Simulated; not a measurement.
Values are calculated unless marked as measured or tabulated.
Ts I, 117 electrons, occupied as [Rn] 5f14 6d10 7s1 7p5 7d1 (a chosen configuration; the ground configuration is not known). Code: a radial shooting solver on a logarithmic mesh with Libxc functionals. Model: scalar-relativistic Kohn-Sham, revPBE, spin-polarised, spherical densities, point nucleus; open shells are filled with parallel spins first (spin-orbit coupling, left out, can overturn this in heavy ions).

Radial electron density D(r) = 4 pi r^2 rho(r):

r (bohr)  D(r) (e/bohr)  spin D(r)
0.000862          86.13    0.00623
0.001226          113.2    0.00779
0.001743          143.1    0.00910
0.002478          171.2    0.00957
0.003496          189.8    0.00854
0.004971          191.7    0.00578
0.007068          174.9    0.00293
0.00997           156.1    0.00443
0.01418           166.0     0.0145
0.02016           216.1     0.0257
0.02866           249.9     0.0163
0.04043           216.1   -0.00296
0.05749           202.2     0.0243
0.08174           249.2     0.0360
0.1153            201.7    0.00371
0.1639            181.3     0.0746
0.2331            177.9    0.00447
0.3315            88.88      0.142
0.4676            86.44    0.00513
0.6648            54.23      0.298
0.9453            29.56     0.0480
1.333             15.39      0.573
1.896             6.352       1.21
2.696             2.850      0.721
3.834            0.8660      0.264
5.407            0.2110      0.140
7.689            0.1052      0.103
10.93           0.04564     0.0456
15.42           0.01048     0.0105
21.93         0.0009278   0.000928

D(r) has 5 maxima, at r = 0.00430, 0.0284, 0.0851, 0.199, 0.453 bohr, and minima at 0.0111, 0.0510, 0.144, 0.374 bohr, inside which lie 1.76, 10.35, 30.26, 62.95 electrons.

The run behind this needed 0.46 s on one thread (processor not recorded).
